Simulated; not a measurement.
The numbers below are computed, except where a source is named.
All-electron atom: Bh3+ in [Rn] 5f14 6d4 (the NIST ground configuration).

Level of theory: scalar-relativistic Kohn-Sham, SCAN, spin-unpolarised, spherical densities, finite nucleus; meta-GGA in the generalised Kohn-Sham scheme; Fermi nuclear charge, rms radius 5.97 fm (estimated from 0.836 A^(1/3) + 0.57 fm) (a radial shooting solver on a logarithmic mesh with Libxc functionals).

Energy parts (eV):
| part | energy |
|---|---|
| total | -1128836.08 |
| kinetic | 1439859.66 |
| electron-nucleus | -2956924.92 |
| Hartree | 405249.74 |
| exchange-correlation | -17020.56 |

Orbitals (lengths in bohr, moments of r in powers of bohr):
orbital  occ.  eigenvalue (eV)   <1/r>
1s          2        -170059.1   166.9
2s          2        -33922.75   39.45
2p          6        -26291.75   29.47
3s          2        -9007.814   14.22
3p          6        -6951.531   11.51
3d         10        -5573.987   10.43
4s          2        -2530.116   6.223
4p          6        -1862.105   5.198
4d         10        -1334.823   4.664
4f         14        -827.8915   4.311
5s          2        -642.8141   2.912
5p          6        -424.9254   2.431
5d         10        -237.1739   2.067
5f         14         -65.2430   1.580
6s          2        -125.4127   1.273
6p          6         -72.2871  0.9749
6d          4         -31.1013  0.6690

The highest occupied level is 6d at -31.101 eV. Summed over all electrons, <r^2> = 52.39 bohr^2, which gives a Langevin (diamagnetic) susceptibility term of -41.5 x 10^-6 cm^3/mol.

Run time: the run behind this needed 0.18 s of wall time on one thread (processor not recorded).
